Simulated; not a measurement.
A nudged elastic band was laid between two geometries of BFH3NO + H2 (9 atoms, charge 0, multiplicity 1).

All numbers below come from RKS PBE0-D4/def2-SVP.

| Property | Result |
| --- | --- |
| movable images | 7 |
| climbing image | yes |
| spring | 5.0 eV/Å² |
| optimiser | quadratic models (default) |
| start path | through a guess of the saddle point |
| force threshold | 0.05 eV/Å |
| iteration limit | 60 |
| end points | relaxed |

First end point:

```xyz
9
Properties=species:S:1:pos:R:3
B 0.106 -0.670 0.154
N 0.021 -0.251 1.499
H -0.836 -0.149 2.023
H 0.855 -0.075 2.041
F 1.320 -0.799 -0.391
O -0.952 -0.954 -0.652
H -1.806 -0.838 -0.228
H -0.513 3.094 1.125
H -0.343 2.351 1.157
```

Last end point:

```xyz
9
Properties=species:S:1:pos:R:3
B -0.333 0.417 0.058
N 0.011 0.387 1.730
H -0.849 0.559 2.250
H 0.372 -0.529 2.001
F 0.906 0.115 -0.495
O -1.318 -0.574 -0.134
H -0.925 -1.341 -0.559
H -0.711 1.574 -0.104
H 0.697 1.100 1.983
```

Which bonds break or form, and what moves?

Bonds broken: H8–H9. Bonds formed: B1–H8, N2–H9. BFH3NO + H2 becomes BFH5NO.

Give the energies along the band, and the barrier.

The forces met the threshold. The highest image is number 4 of 0 to 8, 180.2 kJ/mol above the first end and 158.5 kJ/mol above the last; the last end lies 21.7 kJ/mol above the first. The profile has 2 maxima (images 4, 6) with wells between them (image 5): this band takes more than one step, which may be the mechanism or a detour left from its start path. Neighbouring images differ by up to 1.6 eV, so the band resolves the path poorly. A vibrational analysis at the climbing image gives one clearly imaginary mode, 1440i cm⁻¹: a first-order saddle point. The orbitals stay closed-shell, which can raise the energy where a bond breaks towards radicals; this wasn't checked here.

| image | path coordinate (Å) | energy (kJ/mol) | H8–H9 (Å) | B1–H8 (Å) | N2–H9 (Å) |
| --- | --- | --- | --- | --- | --- |
| 0 | 0.00 | 0.0 | 0.76 | 3.94 | 2.65 |
| 1 | 0.78 | 0.8 | 0.76 | 3.51 | 2.65 |
| 2 | 1.56 | 4.4 | 0.76 | 2.89 | 2.58 |
| 3 | 2.34 | 35.7 | 0.77 | 2.18 | 2.06 |
| 4 | 3.13 | 180.2 | 1.05 | 1.47 | 1.32 |
| 5 | 4.79 | 25.2 | 2.33 | 1.23 | 1.02 |
| 6 | 6.45 | 31.7 | 2.63 | 1.23 | 1.02 |
| 7 | 8.11 | 21.5 | 2.43 | 1.23 | 1.02 |
| 8 | 9.78 | 21.7 | 2.56 | 1.23 | 1.02 |

What is the geometry of the highest image?


```xyz
9
Properties=species:S:1:pos:R:3
B 0.002 0.088 0.204
N -0.068 0.196 1.775
H -0.821 -0.288 2.257
H 0.826 0.065 2.243
F 1.272 -0.084 -0.224
O -0.969 -0.633 -0.461
H -1.870 -0.457 -0.184
H -0.266 1.529 0.050
H -0.253 1.293 1.068
```

The run took 3.6 min on 2 threads of Intel(R) Xeon(R) 6975P-C (Granite Rapids) (shared host), peak memory 0.16 GiB.
